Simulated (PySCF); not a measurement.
BrPb (SMILES [Br][Pb]), doublet, geometry from GFN2-xTB (such geometries of metal compounds can be far from the true shape) (the spin is typed, not shown lowest) (core potentials on Pb).

Input for PySCF:
```python
from pyscf import gto, scf, dft

mol = gto.Mole()
mol.atom = '''
    Pb   -0.00000000   -0.00000000   -0.78589737
    Br    0.00000000    0.00000000    1.84124527
'''
mol.basis = 'def2-tzvp'
mol.ecp = {'Pb': 'def2-tzvp'}
mol.spin = 1
mol.verbose = 4
mol.build()

mf = dft.UKS(mol)
mf.xc = 'pbe'
mf = mf.density_fit(auxbasis='def2-universal-jkfit')
mf.kernel()
```

**Question.** What does this run give for the number of basis functions, dipole moment, total energy, HOMO energy?

**Answer.** 
The number of basis functions is 98. The dipole moment is 3.25 D and the total energy comes out as -2766.7185 Eh. The HOMO energy is -3.92 eV.

These values belong to the state on which the SCF converged, which isn't shown to be the lowest.
